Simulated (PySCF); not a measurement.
**Mayer bond orders and bond lengths**

Species: C4H9F3N2Si.
SMILES with atom numbers: `[CH3:1][CH2:2]/[C:3](=[N:4]\[SiH2:5][NH2:6])[C:7]([F:8])([F:9])[F:10]` (hydrogens: H11, H12, H13 on C1; H14, H15 on C2; H16, H17 on Si5; H18, H19 on N6)

Geometry (GFN2-xTB, Å), atoms numbered from 1 in this order:
```xyz
19
C4H9F3N2Si angstrom
C     -1.970   -1.127   -0.157
C     -1.295   -0.144    0.803
C     -0.317    0.706    0.045
N      0.836    0.424   -0.321
Si     1.814   -0.997   -0.189
N      3.314   -0.320    0.292
C     -0.861    2.081   -0.345
F     -0.013    2.802   -1.076
F     -1.163    2.815    0.743
F     -2.001    1.982   -1.055
H     -2.629   -1.790    0.395
H     -1.217   -1.724   -0.667
H     -2.556   -0.593   -0.901
H     -2.046    0.482    1.287
H     -0.744   -0.700    1.563
H      1.467   -1.983    0.838
H      1.683   -1.581   -1.530
H      3.560    0.589   -0.067
H      4.126   -0.913    0.335
```

Bond orders from the PBE0/pcSseg-1 density (PySCF). Geometry: GFN2-xTB, one conformer, isolated molecule.

(1) How far do the computed orders between heavy atoms stray from the drawn ones?

(2) Set the Mayer orders of the bonds between heavy atoms beside their lengths.

Answers

(1) The largest departure is 0.099, at C3–C7 (drawn single, 0.901).

(2) 
```csv
bond,drawn as,length (Å),Mayer order
C1–C2,single,1.531,1.031
C2–C3,single,1.501,0.977
C3–N4,double,1.242,2.024
N4–Si5,single,1.730,0.919
Si5–N6,single,1.715,1.084
C3–C7,single,1.529,0.901
C7–F8,single,1.332,1.042
C7–F9,single,1.347,0.973
C7–F10,single,1.347,0.973
```

By pair of heavy elements: C–C: lowest C3–C7 (0.901, 1.529 Å), highest C1–C2 (1.031, 1.531 Å); in 1 of the 3 pairs the longer bond (by over 0.003 Å) has the higher order (by 0.02 or more). N–Si: lowest N4–Si5 (0.919, 1.730 Å), highest Si5–N6 (1.084, 1.715 Å). C–F: lowest C7–F9 and C7–F10 (0.973, 1.347 Å), highest C7–F8 (1.042, 1.332 Å). Bonds named together lie within 0.004.

Question: And the bonds to hydrogen?

Answer: C–H: 0.93 to 0.97 (5 bonds); H–Si: 0.87 to 0.89 (2 bonds); H–N: 0.94 to 0.95 (2 bonds).

Question: Sum the orders of all bonds at each heavy atom with more than one neighbour and set the sums beside the valence in the SMILES.

Answer: C1 3.917 (drawn 4), C2 3.869 (drawn 4), C3 3.902 (drawn 4), N4 2.943 (drawn 3), Si5 3.766 (drawn 4), N6 2.977 (drawn 3), C7 3.889 (drawn 4). Orders between atoms that aren't bonded are not in these sums.

For a closed shell the Mayer order of atoms A and B is Σ (PS)μν (PS)νμ over the basis functions μ on A and ν on B, with P the density and S the overlap matrix.

The run behind these numbers computed NMR shieldings as well. The run took 83 s wall on an Arm Neoverse N1 with one thread, shared host with 64 logical CPUs at a one-minute load of 56, and the process peaked at 1.1 GiB of memory.
